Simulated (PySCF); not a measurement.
Compound: W(CO)6, C₆O₆W (singlet state).
SMILES: `[O+]#[C-]->[W](<-[C-]#[O+])(<-[C-]#[O+])(<-[C-]#[O+])(<-[C-]#[O+])<-[C-]#[O+]`

Theory: PBE0-D3(BJ)/def2-SVP geometry optimisation, gas phase, def2 core potentials past Kr (PySCF 2.14.0).

Masses are those of the commonest isotopes; rigid-rotor values at the optimised geometry. 

(1) What are A, B and C (cm⁻¹)?

(2) Classify the top.

Results:

(1) Ia = 865.84, Ib = 866.73, Ic = 868.59 u·Å²; 505379 MHz·u·Å²/I gives 583.7, 583.1 and 581.8 MHz, that is A = 0.01947, B = 0.01945, C = 0.01941 cm⁻¹.

(2) A spherical top, as the point group Oh requires three equal moments; the computed ones differ by 0.32 % because the geometry is symmetric only within the optimiser's tolerance.

The point group Oh allows no dipole (computed: 0.00 D), so a rigid rotor has no electric-dipole lines.

**Question.** Estimate the classical rotational partition function at 25 K, 200 K and 500 K.

**Answer.** Point group Oh, symmetry number σ = 24; q = (√π/σ)·√((kT/h)³/(ABC)), k/h = 20836.6 MHz/K: 1970 at 25 K, 44600 at 200 K, 176000 at 500 K.

No frequency check. Zero-point vibration and centrifugal distortion are left out.

The run took 2.7 min wall, 3.9 min CPU on 2 threads, Arm Neoverse N1 (aarch64), on a shared host, and the process peaked at 0.96 GiB of memory. These figures are those of the optimisation.
